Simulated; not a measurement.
Reactions of AlFH4Si (`F[SiH2][AlH2]`).

Gas-phase electronic energies from the program, PBE0-D4/def2-TZVP geometries. CBS: MP2 limit from def2 TZ/QZ plus the TZ coupled-cluster correction, frozen cores. This one scheme is used for every species. DFT in def2-TZVPP. Elements past krypton have def2 core potentials. For Ge, Se, Sn outer-core shells are correlated without core-valence functions, which leaves a few kJ/mol of doubt a bond. Scalar relativity is left out up to krypton. One conformer a species, not always the lowest.

```tsv
reaction	B2PLYP (kcal/mol)	HF/CBS(def2) (kcal/mol)	ωB97M-V (kcal/mol)	MP2/CBS(def2) (kcal/mol)
`F[SiH2][AlH2]` + `NC#C[SiH3]` → `[AlH2][NH]C#C[SiH3]` + `F[SiH3]`	-30.0	-30.8	-29.4	-32.1
`F[SiH2][AlH2]` + `C[Se][GeH3]` → `F[SiH2][AlH][GeH3]` + `C[SeH]`	5.7	7.9	5.9	7.4
`F[SiH2][AlH2]` + `C=C[SiH2]S[SiH](F)F` → `C=C[SiH2][AlH2]` + `F[SiH2]S[SiH](F)F`	-2.2	-1.8	-1.7	-1.7
`F[SiH2][AlH2]` + `[OH][SnH2][SeH]` → `F[SiH2][SeH]` + `[OH][SnH2][AlH2]`	-7.1	-5.6	-7.8	-8.2
`F[SiH2][AlH2]` + PH₃ → `[AlH2][SiH2]P` + H–F	24.5	30.5	23.3	20.8
`F[SiH2][AlH2]` + `O[SiH2][SiH3]` → `F[SiH2]O[SiH2][SiH3]` + `[AlH3]`	-33.9	-39.1	-34.6	-35.9
`F[SiH2][AlH2]` + `NBOCF` → `FC[SiH](F)[AlH2]` + `NBO`	-5.7	-2.3	-6.5	-7.8
`F[SiH2][AlH2]` + `O[Si](O)(O)O` → `O[Si](O)(O)O[SiH2]F` + `[AlH3]`	-33.2	-38.8	-33.7	-34.9
`F[SiH2][AlH2]` + `O[Si](F)([SiH3])Cl` → `F[SiH2][AlH][Cl]` + `O[SiH](F)[SiH3]`	-13.9	-14.7	-12.5	-13.5
`F[SiH2][AlH2]` + H₂O → `[OH][AlH2]` + `F[SiH3]`	-38.4	-39.9	-37.6	-38.7
```

Question: Give the CCSD(T)/CBS values in the same order. (Estimate.)

Answer: the program gave: -29.2, 5.4, -1.8, -7.0, 21.4, -33.7, -6.9, -32.8, -13.5, -35.9 kcal/mol.

Largest T1 diagnostic: 0.014, for `[OH][SnH2][AlH2]`.

Wall times of runs on species here (2 to 13 atoms): PBE0-D4/def2-TZVPP single point (29 runs), 0.15 to 20 s each on 2 to 4 threads, plus one NVIDIA H100 GPU for 2 of the runs; PBE0-D4/def2-TZVP vibrational analysis (24 runs), 0.8 s to 5 min each on 2 to 4 threads. They ran on various AMD EPYC, Arm Neoverse and Intel Xeon processors (where recorded). Some hosts and some GPUs were shared with other jobs. The program was a development build.
